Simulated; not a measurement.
Species: C$_{7}$H$_{15}$, net charge 0, doublet state. It need not be the lowest isomer of its formula. 
Coordinates optimised at B3LYP-D3(BJ)/def2-TZVP:
```xyz
22

C     -2.3107    -0.7407     0.5588
C     -0.8174    -1.0665     0.7254
C      0.0925    -0.1014     0.0384
C      0.1223     1.3315     0.4644
C     -0.4883     2.2988    -0.5652
C      1.1081    -0.5943    -0.9387
C      2.3545    -1.1948    -0.2587
H     -2.9303    -1.4624     1.0957
H     -2.5971    -0.7602    -0.4943
H     -2.5427     0.2520     0.9487
H     -0.5956    -1.0917     1.8032
H     -0.6296    -2.0781     0.3549
H     -0.4038     1.4503     1.4162
H      1.1600     1.6415     0.6487
H      0.0231     2.2203    -1.5263
H     -1.5429     2.0745    -0.7315
H     -0.4075     3.3342    -0.2260
H      0.6656    -1.3586    -1.5875
H      1.4275     0.2220    -1.5940
H      2.8467    -0.4534     0.3736
H      2.0827    -2.0435     0.3717
H      3.0780    -1.5421    -0.9999
```
Charge 0, spin multiplicity 2.

Quantity: atomisation energy (electronic, to ground-state atoms), in kcal/mol. Correlated levels leave the core frozen unless marked. Open shells are spin-unrestricted. No spin-orbit coupling. No relativistic terms. The coupled-cluster limit lacks core correlation, which all-electron functionals hold. Basis-set limits of correlation are two-point, X^-3; Hartree-Fock from the larger set. The bracket is a focal-point correction in the basis named.

```json
[
 {"level": "HF/6-31G", "program": "unnamed code", "atomisation energy (kcal/mol)": "1534.5"},
 {"level": "HF/cc-pVQZ", "program": "unnamed code", "atomisation energy (kcal/mol)": "1589.3"},
 {"level": "revPBE/def2-TZVPD", "program": "unnamed code", "atomisation energy (kcal/mol)": "2041.0"},
 {"level": "BHLYP-D4/def2-TZVPD", "program": "unnamed code + dftd4", "atomisation energy (kcal/mol)": "2040.8"},
 {"level": "HSE06-D3(BJ)/def2-TZVPD", "program": "unnamed code + dftd3", "atomisation energy (kcal/mol)": "2097.5"},
 {"level": "LC-wPBE-D4/def2-TZVPD", "program": "unnamed code + dftd4", "atomisation energy (kcal/mol)": "2091.5"},
 {"level": "B2PLYP-D3(BJ)/def2-TZVPD", "program": "unnamed code + dftd3", "atomisation energy (kcal/mol)": "2061.9"}
]
```

### Question
What does RI-MP2/CBS(cc-pVTZ,cc-pVQZ)+[CCSD(T)-MP2]/cc-pVTZ give?

### Answer
2079.2 kcal/mol
